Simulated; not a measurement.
Reaction (formal exchange of groups at the Si–C bond): `C/C([SiH3])=C\O` + `C[O][Zn][O][SiH3]` → `[SiH3][O][Zn][O][SiH3]` + `CC(C)=CO`

Calculated with an electronic-structure code (gas phase, PBE0-D4/def2-TZVP geometries, no zero-point term in ΔE). CCSD(T)/CBS is the MP2 limit (def2-TZVPP, def2-QZVPP) plus CCSD(T) − MP2 in def2-TZVPP, frozen cores. Functionals use def2-TZVPP. B3LYP here is the variant with VWN-RPA as its local correlation; programs differ in this. Scalar relativity is left out up to krypton. Each species was taken in one conformer, which may not be the lowest.

`C/C([SiH3])=C\O`:

Cartesian coordinates in Å:
```
C -1.457 -0.231 -0.510
C -0.055 0.001 -0.026
Si 0.711 -1.160 1.194
C 0.681 1.031 -0.448
O 0.223 1.945 -1.341
H -1.775 0.540 -1.213
H -2.164 -0.241 0.326
H -1.545 -1.202 -1.008
H -0.078 -1.216 2.457
H 2.095 -0.711 1.509
H 0.765 -2.551 0.659
H 1.696 1.193 -0.093
H 0.904 2.600 -1.506
```

`C[O][Zn][O][SiH3]`:

Cartesian coordinates in Å:
```
C -0.829 -2.024 1.882
O -0.111 -0.822 1.963
Zn 0.095 0.344 0.662
O 0.361 1.635 -0.497
Si 0.788 1.920 -2.037
H -0.416 -2.715 1.136
H -1.890 -1.871 1.648
H -0.775 -2.522 2.856
H 1.146 3.355 -2.190
H -0.329 1.608 -2.975
H 1.960 1.093 -2.448
```

`[SiH3][O][Zn][O][SiH3]`:

Cartesian coordinates in Å:
```
Si 2.798 -0.890 0.964
O 1.922 0.135 0.056
Zn 0.278 0.614 -0.309
O -1.309 1.214 -0.737
Si -2.860 0.752 -0.895
H 2.632 -0.604 2.418
H 4.234 -0.745 0.610
H 2.389 -2.306 0.735
H -3.393 0.189 0.379
H -3.680 1.933 -1.274
H -3.011 -0.293 -1.948
```

`CC(C)=CO`:

Z-matrix (Å, degrees):
```
C
C 1 1.493
H 1 1.096 2 110.7
H 1 1.089 2 111.8 3 121.0
H 1 1.096 2 110.7 3 -118.1
C 2 1.494 1 117.3 3 58.9
C 2 1.329 1 122.4 3 -121.1
H 6 1.092 2 111.9 1 180.0
H 6 1.096 2 111.1 1 -59.3
H 6 1.096 2 111.1 1 59.3
O 7 1.366 2 122.7 1 -0.0
H 7 1.087 2 121.3 1 -180.0
H 11 0.958 7 109.1 2 179.9
```

CCSD(T)/CBS gives -177.6 kJ/mol.

Question: Another level gave -175.9 kJ/mol. Which?
A. BHLYP/def2-TZVPP
B. PBE-QIDH/def2-TZVPP
C. B3LYP-D4/def2-TZVPP
D. BLYP-D4/def2-TZVPP

Answer: B. PBE-QIDH -175.9, B3LYP-D4 -166.7, BLYP-D4 -157.0, BHLYP -180.3 kJ/mol.

Largest T1 diagnostic among the species: 0.016.

Leaving LDA and LC-ωPBE aside and taking each functional with its dispersion term where it has one, the values, not all of them listed here, spread over 28.3 kJ/mol, from BHLYP-D4 to revPBE-D4. LDA lies −5.0 kJ/mol from PBE without D4. From BLYP to BHLYP (50 % exact exchange), in def2-TZVPP and without D4, ΔE moves by −21.4 kJ/mol. In def2-TZVPP, CCSD(T) changes the Hartree–Fock value by +13.2 kJ/mol (the triples alone add +3.5 kJ/mol) and MP2 changes it by +7.3 kJ/mol.

CCSD(T)/CBS has its own doubt, a few kJ/mol, so smaller differences from it don't rank the levels.

Wall-clock times of runs on species here (11 to 13 atoms): revPBE-D4/def2-TZVPP single point (4 runs), 1.8 to 6.5 s each on 2 to 4 threads, plus one NVIDIA H100 GPU for 2 of the runs; LC-wPBE/def2-TZVPP single point (4 runs), 2.2 to 9 s each on 2 to 4 threads, plus one NVIDIA H100 GPU for 2 of the runs; PBE-D4/def2-TZVPP single point (4 runs), 2.3 to 7.5 s each on 2 to 4 threads, plus one NVIDIA H100 GPU for 2 of the runs; B3LYP-D4/def2-TZVPP single point (4 runs), 2.8 to 6 s each on 2 to 4 threads, plus one NVIDIA H100 GPU for 2 of the runs; MP2/def2-QZVPP single point (2 runs), 24 to 34 s each on 4 threads; CCSD(T)/def2-TZVPP single point (2 runs), 3.1 to 3.9 min each on 4 threads. They ran on AMD EPYC 7R13 or Arm Neoverse V2. The hosts and some GPUs were shared with other jobs. The program was a development build.
